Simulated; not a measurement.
Sn atom, singlet (an excited state, as the ground state is a triplet; all electrons, no relativity).

The program was given this input:
Input:
```yaml
crystal:
  periodic: [false, false, false]
  atoms:
    - {symbol: Sn, position_ang: [0.00000000, 0.00000000, 0.00000000]}
basis:
  gaussian:
    orbitals: 3-21G.json
hamiltonian:
  xc: {name: SVWN5}
```
The basis file holds 3-21G in the JSON format of the Basis Set Exchange.

Give the total energy at the level SVWN5/3-21G.

-5993.7100 Eh

Give the number of basis functions at the level SVWN5/3-21G, with Cartesian d functions.

33
